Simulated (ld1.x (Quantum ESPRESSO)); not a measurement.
**manganese (Mn): PAW pseudisation with LDA (PZ), scalar-relativistic reference atom.**

ld1.x (Quantum ESPRESSO) 7.5 input, shortened:

```
&input
   title='Mn', zed=25., rel=1, dft='PZ', iswitch=3,
   config='[Ar] 3d5 4s1 4p1'
 /
 &inputp
   pseudotype=3, lpaw=.true., tm=.true., lloc=-1, rcloc=1.45,
   nlcc=.false.,
   which_augfun='PSQ', rmatch_augfun=1.05
 /
6
3S  1  0   2.00   0.00  1.30  1.60  0.0
4S  2  0   1.00   0.00  1.30  1.60  0.0
3P  2  1   6.00   0.00  1.40  1.55  0.0
4P  3  1   1.00   0.00  1.40  1.55  0.0
3D  3  2   5.00   0.00  1.10  1.55  0.0
3D  3  2   0.00   0.20  1.10  1.55  0.0
 &test
   configts(1)='3s2 3p6 3d5 4s1 4p1'
 /
```

**Question.** Does the generator finish with these settings?

**Answer.** Yes, a potential is produced and its reference levels are reproduced.

**Question.** Is the overlap operator S = 1 + Σ q|β⟩⟨β| positive definite (Bessel basis up to 400 Ry)?

**Answer.** No: its lowest eigenvalue is -0.042, in the s channel, so the generalised eigenproblem breaks down once the basis is large enough.

Its largest configuration-test error is -1.7 meV (3s2 3p6 3d5 4s0 4p0). Test run stopped at test 5 of 9 (negative rho).

The ghost test of this file was not conclusive. Its overlap operator is not positive definite in a basis up to 400 Ry (lowest eigenvalue s -0.04), so the file is unfit for use: the generalised eigenproblem breaks down once the basis is large enough, and its test numbers describe a broken file.

Timing: the run behind this took 4.5 s on one thread (processor not recorded).
